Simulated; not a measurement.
Hs4+, 104 electrons, occupied as [Rn] 5f14 6d4. Calculated with a radial shooting solver on a logarithmic mesh with Libxc functionals: Dirac Kohn-Sham, LDA (Slater exchange, Perdew-Wang correlation), spin-unpolarised, spherical densities, point nucleus; open shells fill j = l - 1/2 first.

Unscreened Slater integrals over Kohn-Sham orbitals (hartree). Large and small components are both included. Empty in this configuration: 6d5/2.

| integral | value |
|---|---|
| F0(6d3/2,6d3/2) | 0.52372 |
| F2(6d3/2,6d3/2) | 0.28361 |
| F0(6d3/2,6p3/2) | 0.58115 |
| F2(6d3/2,6p3/2) | 0.30096 |
| G1(6d3/2,6p3/2) | 0.36196 |
| G3(6d3/2,6p3/2) | 0.22784 |
| F0(6d3/2,5f7/2) | 0.64366 |
| F2(6d3/2,5f7/2) | 0.20708 |
| G3(6d3/2,5f7/2) | 0.072805 |
| G5(6d3/2,5f7/2) | 0.057485 |
| F0(6d3/2,5f5/2) | 0.64584 |
| F2(6d3/2,5f5/2) | 0.20232 |
| G1(6d3/2,5f5/2) | 0.078934 |
| G3(6d3/2,5f5/2) | 0.068118 |
| F0(6d3/2,6d5/2) | 0.51042 |
| F2(6d3/2,6d5/2) | 0.27600 |
| G2(6d3/2,6d5/2) | 0.27485 |
| G4(6d3/2,6d5/2) | 0.18572 |
| F0(6p3/2,6p3/2) | 0.67066 |
| F2(6p3/2,6p3/2) | 0.36862 |
| F0(6p3/2,5f7/2) | 0.78736 |
| F2(6p3/2,5f7/2) | 0.31464 |
| G2(6p3/2,5f7/2) | 0.15532 |
| G4(6p3/2,5f7/2) | 0.12267 |
| F0(6p3/2,5f5/2) | 0.79142 |
| F2(6p3/2,5f5/2) | 0.30962 |
| G2(6p3/2,5f5/2) | 0.14576 |
| G4(6p3/2,5f5/2) | 0.11632 |
| F0(6p3/2,6d5/2) | 0.56169 |
| F2(6p3/2,6d5/2) | 0.28366 |
| G1(6p3/2,6d5/2) | 0.32702 |
| G3(6p3/2,6d5/2) | 0.20641 |
| F0(5f7/2,5f7/2) | 1.1132 |
| F2(5f7/2,5f7/2) | 0.56334 |
| F4(5f7/2,5f7/2) | 0.37348 |
| F6(5f7/2,5f7/2) | 0.27665 |
| F0(5f7/2,5f5/2) | 1.1270 |
| F2(5f7/2,5f5/2) | 0.57009 |
| F4(5f7/2,5f5/2) | 0.37804 |
| G2(5f7/2,5f5/2) | 0.56859 |
| G4(5f7/2,5f5/2) | 0.37721 |
| G6(5f7/2,5f5/2) | 0.27950 |
| F0(5f7/2,6d5/2) | 0.61593 |
| F2(5f7/2,6d5/2) | 0.18773 |
| F4(5f7/2,6d5/2) | 0.094555 |
| G1(5f7/2,6d5/2) | 0.070185 |
| G3(5f7/2,6d5/2) | 0.061365 |
| G5(5f7/2,6d5/2) | 0.048950 |
| F0(5f5/2,5f5/2) | 1.1414 |
| F2(5f5/2,5f5/2) | 0.57765 |
| F4(5f5/2,5f5/2) | 0.38330 |
| F0(5f5/2,6d5/2) | 0.61785 |
| F2(5f5/2,6d5/2) | 0.18322 |
| F4(5f5/2,6d5/2) | 0.091019 |
| G1(5f5/2,6d5/2) | 0.064224 |
| G3(5f5/2,6d5/2) | 0.057349 |
| G5(5f5/2,6d5/2) | 0.046062 |
| F0(6d5/2,6d5/2) | 0.49838 |
| F2(6d5/2,6d5/2) | 0.27046 |
| F4(6d5/2,6d5/2) | 0.18270 |

The run behind this needed 0.31 s of wall time on one thread (processor not recorded).
